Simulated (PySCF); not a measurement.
C6H8NPS.
Numbering: `[CH3:1][S:2][c:3]1[cH:4][n:5][c:6]([CH3:7])[p:8][cH:9]1` (hydrogens: H10, H11, H12 on C1; H13 on C4; H14, H15, H16 on C7; H17 on C9)

Structure used (PBE0-D3(BJ)/def2-SVP), in Å, numbered top down from 1:
```xyz
17
C6H8NPS angstrom
C      3.2380    0.7974    0.4578
S      2.6953   -0.6665   -0.4369
C      0.9375   -0.5507   -0.4231
C      0.2340    0.5103    0.1721
N     -1.0843    0.6405    0.2122
C     -1.9244   -0.2389   -0.3196
C     -3.3863    0.0755   -0.1711
P     -1.4754   -1.7128   -1.1696
C      0.2459   -1.5905   -1.0505
H      2.9388    1.7257   -0.0500
H      2.8784    0.8004    1.4971
H      4.3353    0.7408    0.4656
H      0.7904    1.3197    0.6547
H     -3.6147    1.0425   -0.6463
H     -4.0241   -0.6988   -0.6205
H     -3.6438    0.1720    0.8954
H      0.8343   -2.3969   -1.5045
```

Linear response at B3LYP/def2-SVPD (PySCF, frozen core in the response, non-relativistic).

Static isotropic polarisability: 131.01 au (19.41 Å³), principal values 79.0, 126.5, 187.5 au.

Question: What is the polarisability at 1064 nm and at the sodium D line?

Answer: 133.33 au at 1064 nm (+1.8 %), 139.46 au at 589.3 nm (+6.4 %). The rise at 589.3 nm is 3.65 times that at 1064 nm; a pure ω² law gives 3.26. The lowest singlet lies at 343 nm, shorter than both wavelengths.

Question: What is the isotropic C6 coefficient between two such molecules, C6 = (3/π)∫α(iω)² dω?

Answer: 5674 au (Eh·bohr⁶) by a ten-point quadrature over imaginary frequencies, which is 3390 eV·Å⁶ or 327 J·nm⁶/mol.

Question: Which effective excitation energy ω̄ makes London's formula C6 = (3/4)α²ω̄ exact here?

Answer: ω̄ = 4·C6/(3α²) = 0.441 Eh = 12.0 eV. A one-pole form α(ω) = α/(1 − ω²/ω̄²) fitted to the 1064 nm value gives 8.8 eV. London's choice of the ionisation energy (8.04 eV, ΔSCF at the same level) gives C6 = 3810 au, 33 % too low.

Question: What does −C6/R⁶ come to at R = 12 Å between centres?

Answer: -110 J/mol. This is the leading, orientation-averaged term; C8 and higher terms are left out.

Question: What three-body coefficient follows from the one-pole estimate C9 = (3/4)·α·C6?

Answer: 558000 au. This is an estimate from the two numbers above, not a computed integral.

Question: What molar refraction at the D line follows from R = (4π/3)·N_A·α′, with α′ the polarisability volume?

Answer: α′ = 20.67 Å³ gives R = 52.13 cm³/mol, for isolated, non-vibrating species.

One conformer stands for the species.

Run time: the TDDFT B3LYP/def2-SVPD run behind this (17 atoms in its input) took 5.5 min of wall time on one thread of Intel Xeon 6975P-C, with a peak memory of 1 GiB. The host was shared, so the time is rough.
